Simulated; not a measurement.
Consider the formal exchange of groups at the Se–C bond: `CC(F)(F)[SeH]` + `[NH]1[AlH][SiH2]1` → `[SeH][SiH]1[NH][AlH]1` + `CC(F)F`.

Calculated with an electronic-structure code (gas phase, PBE0-D4/def2-TZVP geometries, no zero-point term in ΔE). CCSD(T)/CBS adds triple-zeta CCSD(T) − MP2 to the extrapolated MP2 energy (def2 sets, frozen cores). Functionals use def2-TZVPP. For Se outer-core shells are correlated without core-valence functions, which leaves a few kJ/mol of doubt a bond. Scalar relativity is left out up to krypton. Each species was taken in one conformer, which may not be the lowest.

| level | ΔE (kJ/mol) |
| --- | --- |
| PBE0-D4 | -134.9 |
| r2SCANh | -132.5 |

Problem. What does CCSD(T)/CBS give? (An estimate is asked.)

Solution. The calculation gave: -133.3 kJ/mol. The listed levels differ from it by -1.6, 0.8 kJ/mol.

Problem. What do rigid-rotor, harmonic-oscillator terms from PBE0-D4/def2-TZVP frequencies (298.15 K, 1 bar) make of the CCSD(T)/CBS value? (An estimate is asked.)

Solution. Computed: ΔZPE = +10.4 kJ/mol, ΔH = -122.3 kJ/mol, ΔS = 10 J/(mol·K), ΔG = -125.4 kJ/mol.

Largest T1 diagnostic among the species: 0.015.

Leaving LDA and LC-ωPBE aside and taking each functional with its dispersion term where it has one, the values, not all of them listed here, spread over 14.4 kJ/mol, from PBE-QIDH to BLYP-D4. LDA lies +6.0 kJ/mol from PBE without D4. At CCSD(T), def2-SVP lies +7.0 kJ/mol from the extrapolated value and def2-TZVPP +3.7 kJ/mol.

CCSD(T)/CBS has its own doubt, a few kJ/mol and more with outer-core shells, so smaller differences from it don't rank the levels.

Wall-clock times of runs on species here (7 to 9 atoms): BLYP-D4/def2-TZVPP single point (4 runs), 1.1 to 1.8 s each; PBE0-D4/def2-TZVPP single point (4 runs), 2 to 2.9 s each; PBE0-D4/def2-TZVP relaxation (4 runs), 15 to 27 s each; PBE0-D4/def2-TZVP vibrational analysis (4 runs), 59 to 88 s each. They ran on 2 to 4 threads of various Arm Neoverse and Intel Xeon processors (where recorded). Some hosts were shared, so the times are rough. The program was a development build.
